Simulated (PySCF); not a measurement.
B(H)3(OMe2) (C2H9BO), SMILES B.COC (of its parts, which are bonded in the computed structure), neutral, multiplicity 1. Atoms are numbered in the order given.

```xyz
13

B      1.5886     0.0774     0.0000
H      2.0032    -0.4273     1.0278
H      2.0032    -0.4273    -1.0278
H      1.5784     1.3036     0.0000
C     -0.6942     0.0688    -1.1938
O     -0.0104    -0.3274     0.0000
C     -0.6942     0.0688     1.1938
H     -0.7259     1.1692    -1.2618
H     -0.1202    -0.3391    -2.0326
H     -1.7110    -0.3510    -1.1768
H     -1.7110    -0.3510     1.1768
H     -0.7259     1.1692     1.2618
H     -0.1202    -0.3391     2.0326
```

The structure is a stationary point at r2SCAN-D4/def2-SVP. The structure was generated by enumeration; whether it is a known compound was not checked.

Method: PBE/def2-TZVP (PySCF).

ESP charges are fitted to the potential on shells at 1.4 to 2.0 van der Waals radii. Atomic charges (e):

| atom | Mulliken | IAO | Löwdin | ESP fit | meta-Löwdin |
|---|---|---|---|---|---|
| B1 | -0.29 | -0.33 | -0.70 | -0.19 | -0.33 |
| H2 | -0.04 | -0.01 | 0.04 | -0.07 | -0.01 |
| H3 | -0.04 | -0.01 | 0.04 | -0.07 | -0.01 |
| H4 | -0.03 | -0.03 | 0.04 | -0.07 | -0.03 |
| C5 | -0.21 | -0.23 | -0.29 | -0.46 | -0.14 |
| O6 | -0.03 | -0.14 | 0.40 | 0.16 | -0.13 |
| C7 | -0.21 | -0.23 | -0.29 | -0.46 | -0.14 |
| H8 | 0.14 | 0.15 | 0.12 | 0.19 | 0.12 |
| H9 | 0.16 | 0.18 | 0.14 | 0.21 | 0.15 |
| H10 | 0.13 | 0.15 | 0.12 | 0.18 | 0.12 |
| H11 | 0.13 | 0.15 | 0.12 | 0.18 | 0.12 |
| H12 | 0.14 | 0.15 | 0.12 | 0.19 | 0.12 |
| H13 | 0.16 | 0.18 | 0.14 | 0.21 | 0.15 |

Computed Mayer and Wiberg (Löwdin basis) orders of the bonds:
```json
[
 {"bond": "B1–H2", "Mayer": "0.98", "Wiberg": "0.94"},
 {"bond": "B1–H3", "Mayer": "0.98", "Wiberg": "0.94"},
 {"bond": "B1–H4", "Mayer": "1.00", "Wiberg": "0.94"},
 {"bond": "B1–O6", "Mayer": "0.59", "Wiberg": "0.97"},
 {"bond": "C5–O6", "Mayer": "0.91", "Wiberg": "1.32"},
 {"bond": "O6–C7", "Mayer": "0.91", "Wiberg": "1.32"},
 {"bond": "C5–H8", "Mayer": "0.96", "Wiberg": "0.92"},
 {"bond": "C5–H9", "Mayer": "0.96", "Wiberg": "0.91"},
 {"bond": "C5–H10", "Mayer": "0.96", "Wiberg": "0.92"},
 {"bond": "C7–H11", "Mayer": "0.96", "Wiberg": "0.92"},
 {"bond": "C7–H12", "Mayer": "0.96", "Wiberg": "0.92"},
 {"bond": "C7–H13", "Mayer": "0.96", "Wiberg": "0.91"}
]
```
